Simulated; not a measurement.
Problem. Cn25+, configuration [Xe] 4f14 5d(3/2: 4, 5/2: 5) 5f(5/2: 6, 7/2: 2) 6s2 (not the ground configuration). Method: Dirac Kohn-Sham, relativistic LDA (MacDonald-Vosko exchange, VWN5 correlation), spin-unpolarised, spherical densities, finite nucleus; Fermi nuclear charge, rms radius 6.07 fm (estimated from 0.836 A^(1/3) + 0.57 fm); computed with a radial shooting solver on a logarithmic mesh with Libxc functionals. Some entries of the table are withheld. Estimate them.

orbital  occ.  eigenvalue (eV)  <1/r> (bohr^-1)  r(max) (bohr)
1s1/2       2              (1)            184.4       0.005328
2s1/2       2        -39159.30            49.38        0.03487
2p1/2       2        -38185.62            50.01        0.02277
2p3/2       4        -27562.83            28.64        0.03472
3s1/2       2        -10956.41            17.33         0.1003
3p1/2       2        -10478.13            17.39        0.09117
3p3/2       4        -7904.853            11.68         0.1143
3d3/2       4        -7155.085            11.59        0.08627
3d5/2       6        -6711.110            10.74        0.09194
4s1/2       2        -3564.507            7.389         0.2219
4p1/2       2        -3329.656            7.322         0.2159
4p3/2       4        -2592.562            5.375         0.2581
4d3/2       4        -2226.803            5.217         0.2437
4d5/2       6        -2106.343            4.911         0.2546
4f5/2       6        -1624.546            4.706         0.2074
4f7/2       8        -1588.761            4.592         0.2120
5s1/2       2        -1359.120              (2)         0.4392
5p1/2       2        -1252.716            3.377         0.4423
5p3/2       4        -1030.815            2.640         0.5183
5d3/2       4        -872.7633            2.471         0.5312
5d5/2       5        -839.0383            2.354         0.5515
6s1/2       2        -661.6651            1.782            (3)
5f5/2       6        -645.7528              (4)         0.5738
5f7/2       2        -637.2798              (5)         0.5833

Solution. 
(1) 1s1/2 eigenvalue (eV): -190228.1
(2) 5s1/2 <1/r> (bohr^-1): 3.469
(3) 6s1/2 r(max) (bohr): 0.8164
(4) 5f5/2 <1/r> (bohr^-1): 2.096
(5) 5f7/2 <1/r> (bohr^-1): 2.057

Timing: the run behind this took 0.25 s of wall time on one thread (processor not recorded).
